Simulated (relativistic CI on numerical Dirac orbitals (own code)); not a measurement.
## Inner-shell lines of Rg⁸⁷⁺

Computed by Dirac-Coulomb-Breit CI, separate exchange-only KLI orbitals for each configuration, model QED (radiative potential, 1s self-energy scaled to tabulated hydrogen-like ionisation energies up to Z = 110 and extrapolated), valence Slater integrals scaled by 0.9 (own radial code, finite nucleus).

CI space (outside the closed core 1s2 2s2 3s2 3p6): 2p6 3d6, 2p5 3d7, 2p5 3d6 4s. Levels of other configurations are missing.

The table holds the strongest lines. The upper levels have an inner-shell vacancy. Auger decay, open to those above the ionisation limit, is not computed, and radiative decays to configurations outside the model are missing too. Absolute energies can be off by a few tenths of a per cent, and at this charge the scaling can make term splittings too narrow, so close lines can change order. LS names give the leading component, which can be well under half, for lower levels too. Brackets number the levels in order of energy.

```csv
λ (Å),Upper,Lower,A (s⁻¹),gA (s⁻¹)
0.586297,2p5 3d7 3G°_5 [55],2p6 3d6 3G_5 [7],5.38e+15,5.92e+16
0.586288,2p5 3d7 3H°_6 [82],2p6 3d6 1I_6 [21],3.01e+15,3.91e+16
0.586136,2p5 3d7 1D°_2 [100],2p6 3d6 1D_2 [28],6.84e+15,3.42e+16
0.58613,2p5 3d7 1G°_4 [88],2p6 3d6 1G_4 [23],5.51e+15,4.96e+16
0.586121,2p5 3d7 3H°_6 [56],2p6 3d6 3H_6 [6],7.36e+15,9.57e+16
0.585936,2p5 3d7 3F°_4 [41],2p6 3d6 3F_4 [1],1.15e+16,1.03e+17
0.585902,2p5 3d7 3D°_3 [57],2p6 3d6 5D_3 [5],7.26e+15,5.08e+16
0.585774,2p5 3d7 1F°_3 [73],2p6 3d6 1G_4 [12],7.32e+15,5.12e+16
0.585681,2p5 3d7 1G°_4 [74],2p6 3d6 1G_4 [12],5.66e+15,5.10e+16
0.585464,2p5 3d7 3F°_3 [104],2p6 3d6 1G_4 [31],8.34e+15,5.84e+16
0.585456,2p5 3d7 3D°_3 [44],2p6 3d6 3F_4 [1],1.28e+16,8.96e+16
0.585384,2p5 3d7 3D°_2 [106],2p6 3d6 3F_3 [33],7.25e+15,3.63e+16
0.585334,2p5 3d7 1H°_5 [91],2p6 3d6 1I_6 [21],1.12e+16,1.23e+17
0.585248,2p5 3d7 5D°_2 [92],2p6 3d6 5D_3 [20],8.39e+15,4.19e+16
0.585244,2p5 3d7 3D°_3 [101],2p6 3d6 3F_4 [27],1.05e+16,7.35e+16
0.585219,2p5 3d7 3F°_4 [69],2p6 3d6 3G_5 [7],1.08e+16,9.71e+16
0.585207,2p5 3d7 3G°_4 [93],2p6 3d6 3H_5 [19],9.89e+15,8.90e+16
0.585174,2p5 3d7 3G°_5 [68],2p6 3d6 3H_6 [6],1.09e+16,1.20e+17
0.585153,2p5 3d7 3G°_3 [65],2p6 3d6 5D_4 [4],1.14e+16,8.00e+16
0.584993,2p5 3d7 3G°_3 [95],2p6 3d6 3H_4 [18],6.47e+15,4.53e+16
0.401055,2p5 3d7 3G°_5 [356],2p6 3d6 3F_4 [27],4.45e+15,4.89e+16
0.400905,2p5 3d7 3F°_3 [346],2p6 3d6 1G_4 [12],7.99e+15,5.59e+16
0.400869,2p5 3d7 3G°_5 [342],2p6 3d6 3G_5 [7],4.06e+15,4.47e+16
0.400837,2p5 3d7 3G°_5 [342],2p6 3d6 3H_6 [6],8.06e+15,8.86e+16
0.400791,2p5 3d7 3F°_4 [341],2p6 3d6 5D_3 [5],4.08e+15,3.67e+16
0.400766,2p5 3d7 3F°_4 [341],2p6 3d6 5D_4 [4],4.53e+15,4.08e+16
0.400697,2p5 3d7 5F°_3 [348],2p6 3d6 5D_2 [16],4.84e+15,3.39e+16
0.400665,2p5 3d7 3I°_6 [350],2p6 3d6 1I_6 [21],5.26e+15,6.84e+16
0.40062,2p5 3d7 3D°_3 [357],2p6 3d6 1G_4 [23],5.74e+15,4.02e+16
0.400557,2p5 3d7 3H°_4 [352],2p6 3d6 3H_4 [18],6.92e+15,6.23e+16
0.400547,2p5 3d7 3F°_3 [373],2p6 3d6 1D_2 [32],5.41e+15,3.78e+16
0.400437,2p5 3d7 3G°_5 [356],2p6 3d6 1I_6 [21],6.91e+15,7.60e+16
0.400419,2p5 3d7 3G°_5 [356],2p6 3d6 3H_5 [19],3.38e+15,3.72e+16
0.40041,2p5 3d7 1G°_4 [372],2p6 3d6 1G_4 [31],1.05e+16,9.43e+16
0.400395,2p5 3d7 3F°_3 [373],2p6 3d6 1G_4 [31],5.55e+15,3.89e+16
```

Timing: the calculation behind this took 2.1 s of wall time on one thread (processor not recorded).
